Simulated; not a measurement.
`Cl[SiH2]C1=CS1` from Hartree–Fock to CCSD(T)

```json
{"atom": "Cl1", "x (Å)": "0.933", "y (Å)": "-2.474", "z (Å)": "-0.256"}
{"atom": "Si2", "x (Å)": "1.001", "y (Å)": "-0.460", "z (Å)": "-0.621"}
{"atom": "C3", "x (Å)": "-0.400", "y (Å)": "0.344", "z (Å)": "0.223"}
{"atom": "C4", "x (Å)": "-1.456", "y (Å)": "0.513", "z (Å)": "0.928"}
{"atom": "S5", "x (Å)": "-1.002", "y (Å)": "2.143", "z (Å)": "0.356"}
{"atom": "H6", "x (Å)": "0.886", "y (Å)": "-0.224", "z (Å)": "-2.076"}
{"atom": "H7", "x (Å)": "2.265", "y (Å)": "0.090", "z (Å)": "-0.087"}
{"atom": "H8", "x (Å)": "-2.227", "y (Å)": "0.068", "z (Å)": "1.533"}
```

Total charge 0; spin multiplicity 1. The geometry is a stationary point of PBE0-D4/def2-TZVP. It is one conformer, not always the lowest. Frozen core, restricted reference. CBS rows extrapolate triple and quadruple zeta; past MP2 they add the triple-zeta difference.

| basis | HF (Eh) | MP2 corr. | CCSD corr. | (T) | CCSD(T) total |
| --- | --- | --- | --- | --- | --- |
| def2-SVP | -1222.97924 | -0.60954 | -0.65668 | -0.02441 | -1223.66033 |
| def2-TZVPP | -1223.47252 | -0.78706 | -0.83315 | -0.04295 | -1224.34862 |
| def2-QZVPP | -1223.50910 | -0.85146 | – | – | – |
| CBS(def2) | -1223.51413 | -0.89916 | -0.94525 | as TZ | -1224.50233 |

Wall-clock times of runs on this molecule (8 atoms): PBE0-D4/def2-SVP single point, 1.8 s; CCSD(T)/def2-SVP single point, 4.9 s; PBE0-D4/def2-QZVPP single point, 16 s; MP2/def2-QZVPP single point, 35 s; CCSD(T)/def2-TZVPP single point, 2.3 min; PBE0-D4/def2-TZVP vibrational analysis, 3.8 min. They ran on 2 threads of Arm Neoverse V1. The hosts were shared, so the times are rough. The program was a development build.
